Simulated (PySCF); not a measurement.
## Radial density of Th⁶²⁺ (thorium, charge +62)

UHF, [Ar] 3d10, closed-shell 1S. Computed with PySCF 2.14 in an even-tempered Gaussian basis (16 s from 18 bohr⁻², ratio 2.5; 10 p from 23 bohr⁻², ratio 2.5; 7 d from 23 bohr⁻², ratio 2.5; 4 f from 95 bohr⁻², ratio 2.7; 3 g from 140 bohr⁻², ratio 2.7), with no relativity, point nucleus.

| r (bohr) | 4πr²ρ (e/bohr) |
| --- | --- |
| 0.000313 | 0.6083 |
| 0.000526 | 1.656 |
| 0.000885 | 4.392 |
| 0.00149 | 11.15 |
| 0.00251 | 26.28 |
| 0.00421 | 54.74 |
| 0.00709 | 93.03 |
| 0.0119 | 115.7 |
| 0.0201 | 106.5 |
| 0.0337 | 129.1 |
| 0.0567 | 158.0 |
| 0.0954 | 126.1 |
| 0.161 | 121.1 |
| 0.270 | 16.31 |
| 0.454 | 0.1133 |

A non-relativistic calculation at this Z misses sizeable relativistic shifts. Spin-orbit coupling, which splits the p, d and f shells strongly at this Z, is absent.
